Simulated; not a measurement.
Results of a calculation; reference values are marked as such.
All-electron atom: Lr in [Rn] 5f13 7s2 7p2 (not the ground configuration). Code: a radial shooting solver on a logarithmic mesh with Libxc functionals. Model: scalar-relativistic Kohn-Sham, PBE, spin-polarised, spherical densities, point nucleus; open shells are filled with parallel spins first (spin-orbit coupling, left out, can overturn this in heavy ions).

X-ray form factor f0, the Fourier transform of the density (f0(0) = 103):

sin(theta)/lambda (1/angstrom)  f0 (electrons)
0.05                                   101.158
0.1                                     97.095
0.15                                    92.583
0.2                                     88.028
0.25                                    83.403
0.3                                     78.771
0.4                                     70.041
0.5                                     62.587
0.6                                     56.465
0.8                                     47.196
1                                       40.481
1.25                                    34.182
1.5                                     29.171
2                                       21.379

The run behind this took 0.64 s of wall time on one thread (processor not recorded).
